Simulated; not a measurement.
Reactions of C2H10AlNSi, SMILES `C[SiH2][N](C)[AlH2]`.

Isolated molecules relaxed with PBE0-D4/def2-TZVP; ΔE leaves out vibrations. CCSD(T)/CBS is the MP2 limit (def2-TZVPP, def2-QZVPP) plus CCSD(T) − MP2 in def2-TZVPP, frozen cores. This one scheme is used for every species. Functionals use def2-TZVPP. Elements past krypton have def2 core potentials. For Br, Ga, Sn outer-core shells are correlated without core-valence functions, which leaves a few kJ/mol of doubt a bond. Scalar relativity is left out up to krypton. Each species was taken in one conformer, which may not be the lowest.

| reaction | PBE-D4 (eV) |
| --- | --- |
| `C[SiH2][N](C)[AlH2]` + `[NH2][SnH3]` → `C[SiH2][NH][SnH3]` + `C[NH][AlH2]` | -0.06 |
| `C[SiH2][N](C)[AlH2]` + `N[SiH](O)O` → `C[SiH2]N[SiH](O)O` + `C[NH][AlH2]` | -0.05 |
| `C[SiH2][N](C)[AlH2]` + `[OH][Ga]([SH])[Br]` → `C[O][Ga]([SH])[Br]` + `C[SiH2][NH][AlH2]` | 0.07 |
| `C[SiH2][N](C)[AlH2]` + `[NH2][Al]([OH])[OH]` → `C[NH][Al]([OH])[OH]` + `C[SiH2][NH][AlH2]` | -0.01 |
| `C[SiH2][N](C)[AlH2]` + `OB[SiH3]` → `C[SiH2]OB[SiH3]` + `C[NH][AlH2]` | -0.32 |
| `C[SiH2][N](C)[AlH2]` + `S[SiH](Cl)Cl` → `C[SiH2]S[SiH](Cl)Cl` + `C[NH][AlH2]` | -0.30 |
| `C[SiH2][N](C)[AlH2]` + `CC(=O)O` → `C[SiH2]OC(C)=O` + `C[NH][AlH2]` | -0.29 |

Task: Give the CCSD(T)/CBS values in the same order. (Estimate.)

Result: Computed: -0.11, -0.05, 0.07, -0.01, -0.36, -0.20, -0.35 eV.

Largest T1 diagnostic: 0.015, for `CC(=O)O`.

Wall-clock times of runs on species here (6 to 15 atoms): PBE-D4/def2-TZVPP single point (17 runs), 1.1 to 14 s each on 2 to 4 threads, plus one NVIDIA H100 GPU for 3 of the runs; PBE0-D4/def2-TZVP vibrational analysis (10 runs), 43 s to 2.9 min each on 2 to 4 threads, plus one NVIDIA H100 GPU for one of the runs. They ran on various AMD EPYC, Arm Neoverse and Intel Xeon processors (where recorded). Some hosts and some GPUs were shared, and the program was a development build.
